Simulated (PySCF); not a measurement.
Series: icosahedral heteroboranes. Isolated molecules, 0 K electronic values unless said otherwise. Each species was relaxed from one start; no search for lower structures was made at this level. In the def2 sets, heavy atoms carry core potentials.

The LUMO from two functionals at the same geometries (PBE0-D3(BJ)/def2-SVP), both in PySCF: PBE-D3(BJ)/def2-SVPD and ωB97X-D3(BJ)/def2-SVPD. 

```csv
species,PBE-D3(BJ)/def2-SVPD (eV),ωB97X-D3(BJ)/def2-SVPD (eV)
NB11H12,-1.63,0.80
SB11H11,-2.56,0.29
SeB11H11,-2.80,-0.05
TeB11H11,-3.22,-0.65
para-Si2B10H12,-1.58,1.11
ortho-As2B10H10,-2.78,-0.17
ortho-P2B10H10,-2.79,-0.06
```

Over these rows, drawn at random from the members with no instability flagged (it was tested for open shells, ions and some series alone), PBE minus ωB97X-D3(BJ): mean -2.66 eV, from -2.85 eV to -2.43 eV.
